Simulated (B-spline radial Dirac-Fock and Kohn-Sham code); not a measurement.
**Magnetic form factor of the 3d shell of Mt⁸⁸⁺**

System: Mt⁸⁸⁺ in the configuration [Ar] 3d3 (predicted ground configuration).

Method: Dirac-Fock orbitals of the configuration average with a finite nucleus. Computed with a radial B-spline solver. ⟨j_K⟩ is the integral of the 3d radial density with the spherical Bessel function j_K(4πsr), s = sin θ/λ.

| s (Å⁻¹) | ⟨j0⟩ | ⟨j2⟩ | ⟨j4⟩ |
| --- | --- | --- | --- |
| 0 | 1.0000 | 0.0000 | 0.0000 |
| 0.06 | 0.9997 | 0.0001 | 0.0000 |
| 0.07 | 0.9995 | 0.0002 | 0.0000 |
| 0.09 | 0.9992 | 0.0003 | 0.0000 |
| 0.11 | 0.9989 | 0.0004 | 0.0000 |
| 0.14 | 0.9982 | 0.0007 | 0.0000 |
| 0.18 | 0.9970 | 0.0012 | 0.0000 |
| 0.22 | 0.9955 | 0.0018 | 0.0000 |
| 0.28 | 0.9927 | 0.0029 | 0.0000 |
| 0.35 | 0.9887 | 0.0045 | 0.0000 |
| 0.45 | 0.9814 | 0.0074 | 0.0000 |
| 0.56 | 0.9713 | 0.0114 | 0.0001 |
| 0.71 | 0.9542 | 0.0181 | 0.0001 |
| 0.9 | 0.9275 | 0.0285 | 0.0003 |
| 1.13 | 0.8881 | 0.0436 | 0.0008 |
| 1.43 | 0.8269 | 0.0664 | 0.0020 |

Radial moments of the shell: ⟨r²⟩ = 0.01261, ⟨r⁴⟩ = 0.0002657, ⟨r⁶⟩ = 8.413e-06 in powers of bohr.
